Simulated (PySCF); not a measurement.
C4H5FSe.
Cartesian coordinates in Å at the PBE0-D3(BJ)/def2-SVP level; atoms count from 1:
```
atom  x, y, z in Å
F1     2.329    0.731   -0.949
C2     1.473   -0.119   -0.387
C3     1.821   -1.035    0.519
Se4    0.364   -2.115    1.074
C5    -0.796   -0.788    0.180
C6     0.057   -0.091   -0.874
H7     2.831   -1.194    0.896
H8    -1.131   -0.081    0.952
H9    -1.670   -1.303   -0.239
H10    0.003   -0.613   -1.848
H11   -0.279    0.944   -1.045
```

Level of theory: core-valence-separated Tamm–Dancoff BHandHLYP/aug-pcX-1 (pcseg-1 on H, def2-SVPD on Se) in PySCF, non-relativistic, gas phase, PBE0-D3(BJ)/def2-SVP geometry. BHandHLYP without relativity tends to put these K edges a few eV too low, so spacings mean more than positions.

The lowest roots of each edge with f over 0.003 (five at most, numbered afresh; weaker and dark ones are left out), with transition dipoles (au) in the frame of the coordinates:

| root | edge | E (eV) | f | μx | μy | μz |
| --- | --- | --- | --- | --- | --- | --- |
| 1 | C | 283.62 | 0.0563 | -0.0156 | 0.0598 | 0.0654 |
| 2 | C | 284.60 | 0.0527 | -0.0453 | 0.0622 | -0.0405 |
| 3 | C | 284.85 | 0.0366 | -0.0490 | -0.0467 | 0.0258 |
| 4 | C | 284.95 | 0.0690 | -0.0188 | 0.0657 | 0.0722 |
| 5 | C | 286.07 | 0.0137 | -0.0078 | 0.0017 | 0.0434 |
| 6 | F | 686.10 | 0.0198 | -0.0209 | -0.0178 | 0.0205 |
| 7 | F | 686.32 | 0.0106 | 0.0019 | 0.0217 | 0.0126 |
| 8 | F | 687.47 | 0.0103 | -0.0131 | -0.0176 | 0.0115 |
| 9 | F | 688.03 | 0.0065 | -0.0166 | -0.0091 | 0.0053 |

Question: Molecules are fixed in this frame and the field points along y. What effective strengths 3 f cos²θ do the roots have (θ between field and μ)?

Answer: root 1 (C3): 0.075, root 2 (C5): 0.081, root 3 (C3): 0.046, root 4 (C2): 0.090, root 5 (C6): 0.000, root 6 (F1): 0.016, root 7 (F1): 0.024, root 8 (F1): 0.016, root 9 (F1): 0.004. Root 4 is the strongest. Averaged over all orientations cos²θ is 1/3, which gives f back.

 Relativistic effects, spin–orbit coupling among them, are left out although an element past zinc is present.

One conformer stands for the species.

Cost: the PySCF run behind this (11 atoms in its input) needed 18 s on one thread of Intel Xeon Platinum 8488C, with a peak memory of 0.88 GiB. The host was shared with other jobs, which can slow a run.
